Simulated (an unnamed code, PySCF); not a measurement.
Breaking the Sn1–H2 bond in H4Sn (SMILES [SnH4]) (multiplicity 1 held, fragments rigid). Energies count from the point at 1.709 Å.
Geometry at that point (charge 0, multiplicity 1):
```xyz
5

Sn     0.00000     0.00000     0.00000
H      1.30166     0.69995    -0.85722
H      0.60242    -0.85906     1.34839
H     -1.05717     1.23097     0.53495
H     -0.84691    -1.07186    -1.02612
```

```json
[
 {"level": "R-HF/3-21G", "energy at R = 5.467 Å (kcal/mol)": "165.18", "cost": "-"},
 {"level": "U-PBE/def2-TZVPP", "energy at R = 5.467 Å (kcal/mol)": "76.28", "cost": "-"},
 {"level": "R-r2SCAN/def2-TZVPP", "energy at R = 5.467 Å (kcal/mol)": "112.25", "cost": "×2"},
 {"level": "U-r2SCAN/def2-TZVPP", "energy at R = 5.467 Å (kcal/mol)": "76.97", "cost": "-"},
 {"level": "R-B3LYP/def2-TZVPP", "energy at R = 5.467 Å (kcal/mol)": "113.90", "cost": "×0.9"},
 {"level": "U-B3LYP/def2-TZVPP", "energy at R = 5.467 Å (kcal/mol)": "78.63", "cost": "-"},
 {"level": "U-wB97X-V/def2-TZVPP", "energy at R = 5.467 Å (kcal/mol)": "81.13", "cost": "-"},
 {"level": "U-MP2/def2-TZVPP", "energy at R = 5.467 Å (kcal/mol)": "75.59", "cost": "-"},
 {"level": "R-SCS-MP2/def2-TZVPP", "energy at R = 5.467 Å (kcal/mol)": "98.57", "cost": "-"},
 {"level": "U-SCS-MP2/def2-TZVPP", "energy at R = 5.467 Å (kcal/mol)": "78.44", "cost": "-"},
 {"level": "R-CCSD/def2-TZVPP", "energy at R = 5.467 Å (kcal/mol)": "87.32", "cost": "-"},
 {"level": "U-CCSD(T)/def2-TZVPP", "energy at R = 5.467 Å (kcal/mol)": "78.53", "cost": "-"},
 {"level": "FIC-NEVPT4(SD) on CASSCF(2,2)/def2-TZVPP", "energy at R = 5.467 Å (kcal/mol)": "78.46", "cost": "-"},
 {"level": "FIC-MRCISD+Q on CASSCF(2,2)/def2-TZVPP", "energy at R = 5.467 Å (kcal/mol)": "78.99", "cost": "-"}
]
```

The rows run from 75.59 (U-MP2/def2-TZVPP) to 165.18 kcal/mol (R-HF/3-21G). The 4 U-functionals in def2-TZVPP without D3 or D4 span 4.85, from U-PBE to U-wB97X-V. R-CCSD (87.32) ends too high, above FIC-NEVPT4(SD) (78.46) and FIC-MRCISD+Q (78.99): this is a failure of coupled cluster on a closed-shell reference at a broken bond, not the bond's true energy.

Restricted levels (R-, RO-) in cc, def2 and unpolarised 6-31G sets keep to the state of the molecule at rest. U- levels take the lowest unrestricted solution at each point, which mixes spins at long bonds. Active spaces are followed from a long bond inwards. Levels need not reach the same state.

Correlated levels freeze the cores. Filled d and f shells under p-block atoms count as core. Rows in 3-21G carry no dispersion term and start afresh at each structure; the Pople sets are all-electron and without relativity.

Doubts at one or more of the structures used: a restricted determinant that unrestricted orbitals would lower (R-HF/3-21G, R-r2SCAN/def2-TZVPP, R-B3LYP/def2-TZVPP, R-SCS-MP2/def2-TZVPP, R-CCSD/def2-TZVPP); a spin-contaminated determinant (U-PBE/def2-TZVPP, U-r2SCAN/def2-TZVPP, U-B3LYP/def2-TZVPP, U-wB97X-V/def2-TZVPP, U-MP2/def2-TZVPP, U-SCS-MP2/def2-TZVPP, U-CCSD(T)/def2-TZVPP); other coupled-cluster roots lie near (R-CCSD/def2-TZVPP); T1 above 0.05 (R-CCSD/def2-TZVPP).

Programs: unnamed code; PySCF for 3-21G rows. Each number belongs to the level named beside it. In def2 rows elements past Kr take small-core potentials, without spin–orbit coupling.

Costs are rough ratios of core time to R-PBE/def2-TZVPP (about 2.5 s over the structures, on one shared machine); a dash marks a level with no comparable run of its own.
